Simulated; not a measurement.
Worked example: C3H4 + B(CH3)2(OH) → C3H4O + BH(CH3)2

Gas-phase species: C3H4 (propyne) `C#CC`, singlet; B(CH3)2(OH), singlet; C3H4O (propargyl alcohol) `C#CCO`, singlet; BH(CH3)2, singlet. The partners trade H for OH: C–H and B–OH bonds give way to C–OH and B–H.

Shapes, held fixed at every level: PBE0-D4/def2-TZVP. Flexible molecules stand in one conformer, not always the lowest. Programs: an electronic-structure code. The zero-point and thermal change to 298 K, harmonic and unscaled (PBE0-D4/def2-TZVP), is -5.7 kJ/mol.

At CCSD(T)/CBS estimate; 1 Eh = 2625.50 kJ/mol:

```
    species  energy (Eh)
       C3H4  -116.496267
B(CH3)2(OH)  -180.363489
      C3H4O  -191.653680
   BH(CH3)2  -105.113073
```

Work out ΔH(298 K) of the reaction at this level.


1. Products less reactants: (-191.653680) + (-105.113073) − [(-116.496267) + (-180.363489)] = 0.093003 Eh = +244.2 kJ/mol.
2. With the thermal change: +244.2 + (-5.7) = +238.5 kJ/mol.

Other levels give +231.0 (HF/def2-TZVPP) to +255.3 kJ/mol (MP2/def2-SVP). No measured value is set beside it here. The CBS estimate extrapolates MP2 from def2-TZVPP and def2-QZVPP and adds CCSD(T) − MP2 in the triple-zeta set, cores frozen.

Run times: 27 of the runs behind this (inputs of 7 to 11 atoms) took 0.4 s to 3.3 min of wall time each (median 4.4 s), on 2 to 4 threads of AMD EPYC 7R13 or Arm Neoverse V1 (where recorded), plus one NVIDIA H100 GPU for one of the runs. Some hosts and some GPUs were shared, so the times are rough. The program was a development build.
